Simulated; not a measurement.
The first iterations of a band of CH4Cl2Ge (8 atoms, charge 0, multiplicity 1).

Level of theory: RKS B3LYP/def2-mTZVP.

| Quantity | Value |
| --- | --- |
| movable images | 7 |
| climbing image | yes |
| spring | 5.0 eV/Å² |
| optimiser | quadratic models (default) |
| start path | through a guess of the saddle point |
| force threshold | 0.03 eV/Å |
| iteration limit | 60 |
| end points | relaxed |

Initial state:

```xyz
8
Properties=species:S:1:pos:R:3
Ge 0.108 -0.070 0.261
H 0.260 -0.106 1.788
Cl 2.116 0.111 -0.568
Cl -0.976 1.759 -0.224
C -0.792 -1.583 -0.578
H -1.809 -1.669 -0.192
H -0.832 -1.433 -1.656
H -0.246 -2.503 -0.365
```

Final state:

```xyz
8
Properties=species:S:1:pos:R:3
Ge -1.194 -0.196 0.740
H 1.807 0.729 0.528
Cl 1.926 -0.310 1.307
Cl -0.556 1.547 -0.585
C -1.042 -1.616 -0.674
H -1.090 -2.612 -0.228
H -1.892 -1.507 -1.356
H -0.131 -1.530 -1.267
```

| iteration | highest image above the first end (eV) | largest band force component (eV/Å) |
| --- | --- | --- |
| 1 | 5.413 | 18.543 |
| 2 | 2.514 | 5.628 |
| 3 | 2.276 | 2.622 |
| 4 | 2.403 | 0.880 |
| 5 | 2.452 | 2.771 |
| 6 | 2.126 | 1.206 |
| 7 | 2.079 | 1.536 |
| 8 | 1.968 | 0.463 |
| 9 | 2.225 | 1.364 |
| 10 | 2.215 | 0.523 |
| 11 | 2.291 | 0.469 |

Task: Does the band converge within its limit, and where does its top end?

Result: The forces met the threshold. It ended after 34 iterations with the highest image 2.248 eV above the first end. Neighbouring images differ by up to 2.0 eV, so the band resolves the path poorly. A vibrational analysis at the climbing image gives one clearly imaginary mode, 883i cm⁻¹: a first-order saddle point. The orbitals stay closed-shell, which can raise the energy where a bond breaks towards radicals; this wasn't checked here.

Run time: 4.8 min on 4 threads of Intel(R) Xeon(R) Platinum 8488C (Sapphire Rapids), with other jobs on the host, peak memory 0.29 GiB.
